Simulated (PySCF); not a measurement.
Molecule: SMILES [SiH3]SBP, BH$_{6}$PSSi.

Geometry:
```json
{"atom": "Si1", "x (Å)": "-1.708", "y (Å)": "0.582", "z (Å)": "0.316"}
{"atom": "S2", "x (Å)": "-0.701", "y (Å)": "-0.166", "z (Å)": "-1.450"}
{"atom": "B3", "x (Å)": "1.008", "y (Å)": "-0.336", "z (Å)": "-0.944"}
{"atom": "P4", "x (Å)": "1.807", "y (Å)": "0.191", "z (Å)": "0.694"}
{"atom": "H5", "x (Å)": "-0.985", "y (Å)": "1.773", "z (Å)": "0.848"}
{"atom": "H6", "x (Å)": "-1.780", "y (Å)": "-0.472", "z (Å)": "1.369"}
{"atom": "H7", "x (Å)": "-3.080", "y (Å)": "0.958", "z (Å)": "-0.123"}
{"atom": "H8", "x (Å)": "1.742", "y (Å)": "-0.713", "z (Å)": "-1.826"}
{"atom": "H9", "x (Å)": "0.848", "y (Å)": "-0.263", "z (Å)": "1.645"}
{"atom": "H10", "x (Å)": "2.720", "y (Å)": "-0.890", "z (Å)": "0.830"}
```

Spin–spin couplings on one PBE0-D3(BJ)/def2-SVP geometry, PySCF, gas phase, non-relativistic, equivalent pairs averaged (spin–dipole term only in couplings to heteroatoms); isotopes 31P, 1H, 29Si, 11B, 33S; basis pcJ-1.

How do the couplings (Hz) change with the functional? Times are CPU seconds on shared hosts with different chips, so compare them loosely.

Results:


```tsv
functional	functions	1J(P4,H9)	1J(Si1,H5)	1J(B3,H8)	1J(B3,P4)	1J(Si1,S2)	1J(S2,B3)	2J(H9,H10)	core-s
HF	180	298.8	-278.9	170.8	114.4	5.2	2.7	-17.3	31
LDA	180	178.9	-192.8	123.1	0.8	30.0	-16.8	-2.8	7
PBE	180	185.4	-213.0	146.9	19.6	29.7	-14.8	-5.5	9.4
KT2	180	231.7	-243.5	156.1	14.6	23.1	-13.6	-7.9	9.7
B3LYP	180	220.6	-238.2	155.7	36.1	26.5	-11.6	-5.1	15
PBE0	180	203.8	-222.2	148.5	35.1	24.8	-11.4	-7.1	9.7
B97-2	180	231.5	-232.7	149.4	61.5	18.6	-6.3	-6.7	9.5
BHandHLYP	180	248.5	-252.2	162.6	59.5	19.8	-7.0	-7.1	11
CAM-B3LYP	180	209.1	-234.5	151.9	33.9	24.7	-11.2	-5.2	14
```

Hardware for the timed runs behind this: one thread of AMD EPYC 9R45 or Arm Neoverse N1 (where recorded). Some machines were shared with other jobs.
